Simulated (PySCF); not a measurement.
B(H)(Me)(OMe) (C2H7BO), SMILES CBOC. Heavy atoms are numbered as in [BH:1]([CH3:3])[O:7][CH3:8]. Hydrogens are named by the atom that carries them.

Geometry optimised at PBE0-D3(BJ)/def2-SVP. One conformer was computed; it need not be the lowest.

The numbers are results of HF/def2-TZVP (PySCF), not measurements.

ESP charges are fitted to the potential on shells at 1.4 to 2.0 van der Waals radii. Atomic charges (e), one atom of each kind:

| atom | ESP fit | IAO | Löwdin | Mulliken | meta-Löwdin |
|---|---|---|---|---|---|
| B1 (BH) | 0.77 | 0.42 | -0.52 | 0.29 | 0.35 |
| H on B1 | -0.21 | -0.07 | 0.04 | -0.05 | -0.06 |
| C3 (CH3) | -0.86 | -0.55 | -0.27 | -0.42 | -0.43 |
| H on C3 | 0.19 | 0.14 | 0.14 | 0.11 | 0.11 |
| O7 | -0.38 | -0.47 | 0.29 | -0.38 | -0.44 |
| C8 (CH3) | -0.25 | -0.10 | -0.27 | -0.09 | -0.02 |
| H on C8 | 0.13 | 0.13 | 0.10 | 0.11 | 0.10 |

Question: Give the Mayer and Wiberg (Löwdin basis) orders of the bonds. (Estimate from the structure and the level; the computed values follow.)

Answer: 
| bond | Mayer | Wiberg |
|---|---|---|
| B1–C3 | 1.01 | 1.35 |
| B1–O7 | 1.25 | 1.89 |
| O7–C8 | 0.87 | 1.40 |
